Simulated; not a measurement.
Reactions of `C[Si](C)(N)F`.

Program: an electronic-structure code. Geometries: PBE0-D4/def2-TZVP. ΔE: electronic, gas phase. CCSD(T)/CBS adds triple-zeta CCSD(T) − MP2 to the extrapolated MP2 energy (def2 sets, frozen cores). This one scheme is used for every species. Elements past krypton have def2 core potentials. For I outer-core shells are correlated without core-valence functions, which leaves a few kJ/mol of doubt a bond. One conformer a species, not always the lowest.

(1) Order these by ΔE at CCSD(T)/CBS, lowest first. (An estimate is asked.)
A. `C[Si](C)(N)F` + H₂S → `C[Si](C)(F)S` + NH₃
B. `C[Si](C)(N)F` → `CC(F)[SiH2]N`
C. `C[Si](C)(N)F` + CH₄ → `C[Si](C)(C)N` + H–F
D. `C[Si](C)(N)F` + HI → `C[Si](C)(F)I` + NH₃
E. `C[Si](C)(N)F` + PH₃ → `C[Si](N)(F)P` + CH₄
F. `C[Si](C)(N)F` + HCl → `C[Si](N)(F)Cl` + CH₄
G. `C[Si](C)(N)F` + `BN1C[SiH2]1` → `B[Si](C)(N)F` + `CN1C[SiH2]1`
H. `C[Si](C)(N)F` + H₂S → `C[Si](C)(N)S` + H–F

Largest T1 diagnostic: 0.014, for `BN1C[SiH2]1`.

Results:

(1) F (-109.0 kJ/mol), D (-29.5 kJ/mol), E (-20.3 kJ/mol), A (+5.6 kJ/mol), H (+90.4 kJ/mol), C (+168.0 kJ/mol), G (+250.9 kJ/mol), B (+318.4 kJ/mol).

Wall times of runs on species here: PBE0-D4/def2-TZVP relaxation (18 runs), 0.6 s to 2.1 min each. They ran on 2 to 8 threads of various AMD EPYC, Arm Neoverse and Intel Xeon processors (where recorded), plus one NVIDIA H100 GPU for one of the runs. Some shared hosts and GPUs; development build.
